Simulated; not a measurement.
A geometry relaxed with B3LYP-D3(BJ)/def2-TZVPD, charge -1, multiplicity 1:

```xyz
7

C     -0.9407     0.0012    -0.0583
B      0.3495    -0.8226    -0.4814
C      1.6433    -0.1565     0.0019
N      2.6896     0.2613     0.3182
H     -0.8734     1.0362    -0.4385
H     -1.8957    -0.4134    -0.3840
H     -0.9726     0.0939     1.0422
```

Problem. Write the SMILES and the bond lengths and angles.

Solution. `C[B-]C#N`
Bonded distances (Å): C1–B2 1.588, C1–H5 1.105, C1–H6 1.091, C1–H7 1.105, B2–C3 1.533, C3–N4 1.170. Bond angles (°): B2–C1–H5 110.2, B2–C1–H6 115.8, B2–C1–H7 109.4, H5–C1–H6 107.9, H5–C1–H7 105.4, H6–C1–H7 107.7, C1–B2–C3 112.1, B2–C3–N4 174.1.
